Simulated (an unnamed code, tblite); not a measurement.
Isomers of Ge₃O₉H₆ (singlet), found by a short tight-binding search and relaxed with PBE-D4/def2-SVP in the unnamed code.

The xTB rows come from tblite.

Other spin states weren't relaxed.

A:

| atom | x (Å) | y (Å) | z (Å) |
| --- | --- | --- | --- |
| Ge1 | -0.217 | 1.314 | 1.069 |
| Ge2 | 1.718 | 0.770 | -1.740 |
| Ge3 | -1.127 | -1.355 | -1.069 |
| O4 | -0.373 | -2.331 | 1.386 |
| O5 | 3.193 | 0.176 | -2.191 |
| O6 | 0.272 | -1.725 | 0.204 |
| O7 | -1.423 | 0.624 | 2.339 |
| O8 | 0.117 | 0.602 | 2.697 |
| O9 | 1.319 | 0.611 | 0.185 |
| O10 | -1.693 | -1.807 | 1.434 |
| O11 | -1.276 | 0.627 | -0.433 |
| O12 | 0.398 | -0.620 | -2.192 |
| H13 | -2.223 | 0.822 | -0.269 |
| H14 | -1.590 | -0.904 | 1.938 |
| H15 | 0.950 | 2.081 | -2.021 |
| H16 | -0.210 | 2.834 | 0.876 |
| H17 | 0.952 | -1.328 | -2.591 |
| H18 | 1.215 | -0.391 | 0.380 |

B:

```xyz
18

Ge    1.641    1.287    0.655
Ge   -0.277   -1.463   -1.426
Ge   -0.799   -1.213    1.748
O     1.045    0.921    2.701
O     0.298   -1.980   -2.893
O    -0.054    0.819    1.696
O    -2.065   -0.964   -1.150
O     0.087    0.674   -1.757
O     0.761   -1.509    2.841
O    -2.401    0.032   -2.168
O     1.317    3.056    0.669
O     0.238   -1.716    0.237
H     0.625    0.579   -2.575
H    -2.663   -0.535   -2.928
H     1.413   -1.958    2.260
H     0.573    3.305    1.252
H     1.119   -0.147    2.922
H    -0.858    0.810   -2.085
```

**Question.** Estimate their order by electronic energy at PBE0-D4/def2-TZVP, counted from the lowest.

**Answer.** B (0.0) < A (78.6), in kcal/mol.

**Question.** Do the other levels pick the same lowest one?

**Answer.** All that were run do. Energies above each level's lowest (kcal/mol):

```
              level     A    B
           GFN1-xTB  85.7  0.0
           GFN2-xTB  97.4  0.0
   PBE-D4/def2-TZVP  76.6  0.0
r2SCAN-D4/def2-TZVP  73.9  0.0
  PBE0-D4/def2-TZVP  78.6  0.0
```
Point groups (tolerance 0.1 Å): A not assigned, B not assigned. Lower isomers may exist.

Wall time of the runs with 18 atoms in the input: PBE-D4/def2-TZVP single point in the unnamed code (2 runs), 30 to 42 s each on 4 threads; r2SCAN-D4/def2-TZVP single point in the unnamed code (2 runs), 51 to 55 s each on 4 threads; PBE0-D4/def2-TZVP single point in the unnamed code (2 runs), 90 to 98 s each on 4 threads. They ran on Intel Xeon at 2.5 GHz. The times give a sense of scale, and aren't a controlled comparison. The hosts were shared with other jobs. The unnamed code was a development build.
